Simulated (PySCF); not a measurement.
## How methods differ on the ionisation energy of No⁶⁴⁺

No⁶⁴⁺ [Kr] 4d2 [4d3/2^2, M_J = 2] → No⁶⁵⁺ [Kr] 4d1 [4d3/2^1, M_J = 3/2], as a difference of total energies. All numbers are calculated (PySCF 2.14, the two-component X2C-1e Hamiltonian, in an even-tempered Gaussian basis (15 s from 12 bohr⁻², ratio 2.8; 14 p from 16 bohr⁻², ratio 2.8; 9 d from 16 bohr⁻², ratio 2.8; 3 f from 57 bohr⁻², ratio 3)). Correlated levels: [Ar] 3d10 frozen; the 88 highest virtual spinors dropped. "Screened" scales the spin-orbit matrix elements by Boettger's factors to mimic the two-electron term; Breit and QED terms are absent.

| method | ionisation energy (eV) |
| --- | --- |
| GHF (spin-free) | 4354.9 |
| GMP2 (spin-free) | 4354.6 |
| GHF (screened spin-orbit) | 4411.8 |
| GMP2 (screened spin-orbit) | 4411.8 |

Breit and QED terms and the two-electron picture change are absent.

The spin-free rows relax to the high-spin LS determinant and lack the spin-orbit shift.

The labels give the starting determinants; with spin-orbit coupling the two ends relaxed to ⟨J²⟩ = 6.00, ⟨L²⟩ = 10.30, ⟨S²⟩ = 1.81 and ⟨J²⟩ = 3.75, ⟨L²⟩ = 6.36, ⟨S²⟩ = 1.11.

For comparison: 4413 ± 24 eV (theoretical estimate listed by NIST; NIST Atomic Spectra Database, ionization energies).
